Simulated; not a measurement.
`[CH3][GeH]([F])[Cl]` + H₂S → `[CH3][GeH]([SH])[Cl]` + H–F at 700 K and 1 bar (ligand exchange at a Ge–F bond).

Isolated molecules relaxed with PBE0-D4/def2-TZVP; ΔE leaves out vibrations. CCSD(T)/CBS adds triple-zeta CCSD(T) − MP2 to the extrapolated MP2 energy (def2 sets, frozen cores). This one scheme is used for every species. For Ge outer-core shells are correlated without core-valence functions, which leaves a few kJ/mol of doubt a bond. Scalar relativity is left out up to krypton. One conformer a species, not always the lowest.

| species | CCSD(T)/CBS energy (Eh) | H − E (kJ/mol) | S (J/(mol·K)) |
| --- | --- | --- | --- |
| `[CH3][GeH]([F])[Cl]` | -2676.23424 | 192.1 | 431.2 |
| H₂S | -398.97279 | 64.8 | 236.9 |
| `[CH3][GeH]([SH])[Cl]` | -2974.80654 | 220.3 | 467.7 |
| H–F | -100.39570 | 45.2 | 198.5 |

H − E and S are ideal-gas, rigid-rotor, harmonic terms from PBE0-D4/def2-TZVP, for one conformer and one mirror image of each species. 1 Eh = 2625.50 kJ/mol, R = 8.31446 J/(mol·K).

By hand: ΔE, ΔH, ΔS and ΔG.

ΔE = (-2974.80654) + (-100.39570) − (-2676.23424) − (-398.97279) = 0.00479 Eh = 12.6 kJ/mol. Δ(H − E) = 220.3 + 45.2 − 192.1 − 64.8 = 8.6, so ΔH = 21.2 kJ/mol. ΔS = 467.7 + 198.5 − 431.2 − 236.9 = -1.9 J/(mol·K). ΔG = 21.2 − 700 × (-1.9)/1000 = 22.5 kJ/mol.

By hand: the equilibrium constant, and the temperature at which ΔG would vanish if ΔH and ΔS stayed fixed.

log₁₀ K = −ΔG/(RT ln 10) = -1.7. ΔH and −TΔS have one sign here, so there is no such temperature.

The number of gas molecules stays the same, so ΔS is small and ΔH decides. A doubt of 5 kJ/mol in ΔE shifts log₁₀ K by 0.4 here. Other conformers and mirror images would add mixing entropy, several J/(mol·K) or more a flexible species. These are equilibria of isolated gas molecules and say nothing of rates. Largest T1 diagnostic: 0.011 (customary marks: 0.02 for closed shells, 0.045 for open ones).

ΔS is within the doubt of such terms, so its sign, and with it that verdict, could turn.

Wall times of runs on species here (2 to 9 atoms): PBE0-D4/def2-TZVP relaxation (4 runs), 0.6 to 19 s each on 2 to 4 threads, plus one NVIDIA H100 GPU for one of the runs; PBE0-D4/def2-TZVP vibrational analysis (4 runs), 1.2 to 97 s each on 2 to 4 threads, plus one NVIDIA H100 GPU for one of the runs. The processor was AMD EPYC 7R13 (where recorded). Some hosts and some GPUs were shared, so the times are rough. The program was a development build.
